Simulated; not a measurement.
Values are calculated unless marked as measured or tabulated.
The seaborgium ion Sg9+, configuration [Rn] 5f11. Level of theory: scalar-relativistic Kohn-Sham, SCAN, spin-polarised, spherical densities, finite nucleus; open shells are filled with parallel spins first (spin-orbit coupling, left out, can overturn this in heavy ions); meta-GGA in the generalised Kohn-Sham scheme; Fermi nuclear charge, rms radius 5.97 fm (estimated from 0.836 A^(1/3) + 0.57 fm) (a radial shooting solver on a logarithmic mesh with Libxc functionals).

Normalised radial functions P(r) = r R(r), r in bohr:

```
   r/bohr * 5f down (the largest magnitude, 1.2, reaches the edge; | marks zero)
 0.001319                             *
 0.002048                             *
 0.003179                             *
 0.004897                             *
 0.007604                             *
  0.01181                             *
  0.01833                             *
  0.02846                             *
  0.04384                             |*
  0.06808                             |   *
   0.1057                             |        *
   0.1641                             |              *
   0.2548                             |          *
   0.3925                    *        |
   0.6095  *                          |
   0.9464      *                      |
    1.469                    *        |
    2.282                            *|
    3.514                             *
```

5f down: eigenvalue -166.08 eV, 1 radial node at r = 0.331 bohr, <r> = 0.803 bohr, 90 % of the charge inside 1.21 bohr.

The calculation behind this took 0.3 s on one thread (processor not recorded).
